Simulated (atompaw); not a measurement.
**Kr: PAW (atompaw) pseudisation with PBE, scalar-relativistic reference atom.**

The input file (atompaw 4.2.0.5):

```
Kr 36
GGA-PBE scalarrelativistic loggrid 1500 logderivrange -21 5 261
4 4 3 0 0 0
0 0 0
c
c
v
v
c
v
v
v
2
1.00 0.80 0.90 0.95
n
n
y
-5
n
bloechl sinc
bessel
PWSCFOUT
UPFDX 0.0125d0 UPFXMIN -7.d0 UPFZMESH 36.d0
END
```

Command:

```bash
atompaw < Kr.input > Kr.log
```

Resulting log (summary file):

```
[... start of the log left out ...]

 Radial integration grid is logarithmic
 r0 =   2.3596915E-04 h =   8.4948893E-03   n =      1500 rmax =   8.0000000E+01

 Scalar relativistic calculation

 SCatom converged in   3 iterations
   nz     =  36.00
   delta  =       7.857778518661E-17

 Valence Electron Orbital energies:
  n  l      occupancy      energy
   3  0      2.0000000E+00 -1.9401390E+01
   4  0      2.0000000E+00 -1.6940753E+00
   3  1      6.0000000E+00 -1.4346229E+01
   4  1      6.0000000E+00 -6.7967476E-01
   3  2      1.0000000E+01 -5.9828957E+00

 Total energy
   Total                    :    -5580.53050887558129
   Valence                  :    -1044.65731705998724

 PAW parameters:
       lmax =            2
         rc =    1.0069513256725742
        irc =          985
   rc_shape =   0.80051889015284894
    rc_vloc =   0.90164568466526074
    rc_core =   0.95690198370987734

iter nodes cp cpmin cpmax 999 1 5.1651697E+00 4.7193730E+00 1.0000000E+02
iter nodes del 999 1 -2.5291728642237135
bsolv iter cp 1000 5.4439573950818314
iter nodes cp cpmin cpmax 1000 1 5.4439574E+00 4.7193730E+00 1.0000000E+02
iter nodes del 1000 1 -2.2234328848613547
terminating projector 1000
```

The run stopped because the iteration for the Blöchl projector did not settle.

The run took about 4.6 s on one core of a shared server CPU.
